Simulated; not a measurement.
Values are calculated unless marked as measured or tabulated.
Ionisation ladder of tantalum, from Ta I to Ta VII. Each ion is in the ground configuration listed by NIST, and IE = E(next ion) - E(this ion). Code: a radial shooting solver on a logarithmic mesh with Libxc functionals. Model: scalar-relativistic Kohn-Sham, PBEsol, spin-polarised, spherical densities, finite nucleus; open shells are filled with parallel spins first (spin-orbit coupling, left out, can overturn this in heavy ions); Fermi nuclear charge, rms radius 5.3507 fm.

| species | configuration | E (hartree) | IE, Delta-SCF (eV) | -e(HOMO) (eV) | HOMO | <r> HOMO (bohr) | IE, NIST (eV) | kind | error (eV) |
|---|---|---|---|---|---|---|---|---|---|
| Ta I | [Xe] 4f14 5d3 6s2 | -15597.6840 | 7.322 | 4.244 | 5d up | 2.21 | 7.550 | exp. | -0.227 |
| Ta II | [Xe] 4f14 5d3 6s1 | -15597.4149 | 15.733 | 11.379 | 5d up | 2.09 | 16.2 | semi-emp. | -0.467 |
| Ta III | [Xe] 4f14 5d3 | -15596.8367 | 24.443 | 19.209 | 5d up | 1.97 | 23 | theory | +1.343 |
| Ta IV | [Xe] 4f14 5d2 | -15595.9385 | 35.657 | 29.883 | 5d up | 1.83 | 35 | theory | +0.657 |
| Ta V | [Xe] 4f14 5d1 | -15594.6281 | 47.785 | 41.598 | 5d up | 1.73 | 48.27 | semi-emp. | -0.487 |
| Ta VI | [Xe] 4f14 | -15592.8720 | 95.116 | 82.392 | 4f | 0.632 | 94.01 | semi-emp. | +1.106 |
| Ta VII | [Xe] 4f13 | -15589.3766 | 123.14 | 108.08 | 4f down | 0.611 | 119 | theory | +4.1 |

Reference values: NIST Atomic Spectra Database (exp. = measured, semi-emp. = semi-empirical, theory = theoretical value adopted there). Errors are taken from the NIST values before rounding. The ionisation energy per charge of the ion left behind rises most, in proportion, at Ta VI ([Xe] 4f14), from 9.557 to 15.853 eV. Against the entries that are not theoretical the mean signed error is -1.4 % and the largest -3.0 %. Open shells are spherical and high-spin; term and fine-structure splittings are not resolved. Spin-orbit splitting is averaged out at the scalar-relativistic level.

Run times: 8 timed runs behind this needed 0.31 to 5.7 s of wall time each (median 0.37 s), on one thread (processor not recorded).
